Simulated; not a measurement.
Reaction (formal exchange of groups at a C–C bond): `CC([SiH3])CCl` + `C=C[SiH3]` → `C=C([SiH3])CCl` + `CC[SiH3]`

Isolated molecules relaxed with PBE0-D4/def2-TZVP; ΔE leaves out vibrations. CBS: MP2 limit from def2 TZ/QZ plus the TZ coupled-cluster correction, frozen cores. One conformer a species, not always the lowest.

`CC([SiH3])CCl`:

Cartesian coordinates in Å:
```
C 0.017 -1.156 0.971
C 0.348 0.128 0.218
Si 0.451 -0.193 -1.643
C -0.642 1.239 0.485
Cl -0.665 1.748 2.208
H -0.013 -0.978 2.048
H 0.761 -1.933 0.779
H -0.959 -1.549 0.671
H 1.343 0.479 0.520
H 0.820 1.051 -2.371
H -0.865 -0.670 -2.149
H 1.476 -1.237 -1.908
H -0.409 2.140 -0.082
H -1.662 0.931 0.253
```

`C=C[SiH3]`:

```xyz
9

C     0.069   -0.518   -1.453
C     0.612   -0.304   -0.258
Si   -0.306    0.498    1.146
H    -0.955   -0.230   -1.675
H     0.619   -0.989   -2.263
H     1.643   -0.616   -0.100
H    -0.383   -0.415    2.319
H    -1.682    0.835    0.694
H     0.385    1.739    1.590
```

`C=C([SiH3])CCl`:

```xyz
12

C     0.037    1.010   -1.274
C     0.100    0.225   -0.201
Si   -1.413   -0.722    0.378
C     1.375    0.117    0.568
Cl    1.915   -1.588    0.712
H    -0.883    1.146   -1.833
H     0.907    1.556   -1.635
H    -2.598   -0.154   -0.317
H    -1.313   -2.170    0.070
H    -1.569   -0.559    1.849
H     1.255    0.471    1.593
H     2.186    0.667    0.091
```

`CC[SiH3]`:

Cartesian coordinates in Å:
```
C -0.970 0.325 -0.986
C -0.559 -0.021 0.442
Si 1.286 -0.294 0.642
H -2.049 0.477 -1.069
H -0.696 -0.471 -1.684
H -0.482 1.240 -1.330
H -1.076 -0.926 0.781
H -0.863 0.774 1.131
H 2.036 0.933 0.252
H 1.743 -1.410 -0.232
H 1.628 -0.627 2.052
```

```tsv
species	CCSD(T)/CBS(def2) energy (Eh)
`CC([SiH3])CCl`	-868.43345
`C=C[SiH3]`	-368.76077
`C=C([SiH3])CCl`	-867.19977
`CC[SiH3]`	-369.99568
```

Q: Work out ΔE.

A: ΔE = (-867.19977) + (-369.99568) − (-868.43345) − (-368.76077) = -0.00123 Eh = -0.03 eV.

Largest T1 diagnostic among the species: 0.011.

Wall-clock times of runs on species here (9 to 14 atoms): PBE0-D4/def2-TZVP relaxation (4 runs), 13 to 52 s each on 2 to 4 threads; PBE0-D4/def2-TZVP vibrational analysis (2 runs), 65 s to 1.7 min each on 2 threads. They ran on AMD EPYC 7R43 or Arm Neoverse V2 (where recorded). Some hosts were shared with other jobs. The program was a development build.
